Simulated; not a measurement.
Species: the hassium ion Hs14+. Configuration: [Rn] 5f8.

Method: non-relativistic Kohn-Sham, PBE, spin-polarised, spherical densities, point nucleus; open shells are filled with parallel spins first (spin-orbit coupling, left out, can overturn this in heavy ions); relativity is left out, which matters for an element this heavy; computed with a radial shooting solver on a logarithmic mesh with Libxc functionals.

Energy parts (eV):
total: -1020207.77
kinetic: 1020049.91
electron-nucleus: -2392618.02
Hartree: 367438.83
exchange-correlation: -15078.49

Orbitals (lengths in bohr, moments of r in powers of bohr; <r^-3> diverges for s and p1/2; r(max) is where P^2 peaks; r(90%) holds 90 % of the orbital's charge):
orbital  occ.  eigenvalue (eV)  r(90%)  <r^-3>      <r^2>    r(max)
1s up       1        -140441.6  0.0248       -  0.0002612  0.009292
1s down     1        -140441.6  0.0248       -  0.0002612  0.009292
2s up       1        -25408.57  0.0890       -   0.003964   0.05006
2s down     1        -25408.34  0.0890       -   0.003964   0.05006
2p up       3        -24721.69  0.0789   46410   0.002898   0.03866
2p down     3        -24721.56  0.0789   46410   0.002898   0.03866
3s up       1        -6972.820   0.208       -    0.02330    0.1340
3s down     1        -6970.526   0.208       -    0.02330    0.1339
3p up       3        -6624.977   0.201   10870    0.02109    0.1251
3p down     3        -6622.849   0.201   10880    0.02109    0.1251
3d up       5        -5974.741   0.179    2013    0.01572   0.09684
3d down     5        -5973.137   0.179    2014    0.01572   0.09683
4s up       1        -2127.607   0.421       -    0.09889    0.2860
4s down     1        -2126.688   0.420       -    0.09881    0.2860
4p up       3        -1957.957   0.421    3043    0.09764    0.2815
4p down     3        -1956.997   0.421    3044    0.09755    0.2815
4d up       5        -1639.444   0.418   529.1    0.09318    0.2673
4d down     5        -1638.343   0.418   529.2    0.09309    0.2674
4f up       7        -1192.222   0.400   148.4    0.08012    0.2199
4f down     7        -1190.513   0.400   148.4    0.08005    0.2200
5s up       1        -708.7225   0.808       -     0.3721    0.5609
5s down     1        -702.7328   0.808       -     0.3718    0.5603
5p up       3        -634.9248   0.832   865.6     0.3908    0.5699
5p down     3        -628.9104   0.832   867.3     0.3907    0.5692
5d up       5        -500.8981   0.888   136.2     0.4357    0.5885
5d down     5        -494.8902   0.890   136.3     0.4363    0.5878
5f up       7        -329.0624    1.02   30.30     0.5466    0.6247
5f down     1        -323.2992    1.03   30.18     0.5516    0.6243
6s up       1        -293.0974    1.52       -      1.336     1.073
6s down     1        -290.7377    1.53       -      1.352     1.078
6p up       3        -264.3359    1.60   240.3      1.469     1.119
6p down     3        -262.3054    1.61   234.7      1.487     1.125

The highest occupied level is 6p down at -262.31 eV. The spin density at the nucleus is -0.675 e/bohr^3 (1s 0.005, 2s -1.212, 3s -1.672, 4s -1.567, 5s -2.201, 6s 5.972). The electron density at the nucleus is 9.143e+05 e/bohr^3. Virial ratio -V/T = 2.00015. Summed over all electrons, <r^2> = 26.57 bohr^2, which gives a Langevin (diamagnetic) susceptibility term of -21 x 10^-6 cm^3/mol. For comparison, the ionisation energy in NIST's Atomic Spectra Database is 314 eV (theoretical). In exact Kohn-Sham theory the highest level is minus the ionisation energy, but local and semilocal functionals leave it too shallow, through self-interaction and a potential that decays too fast; potentials with the right tail come closer. The density falls to 0.001 e/bohr^3 at r = 2.37 bohr. Spin moment in Bohr magnetons: 6.

The run behind this took 0.24 s on one thread (processor not recorded).
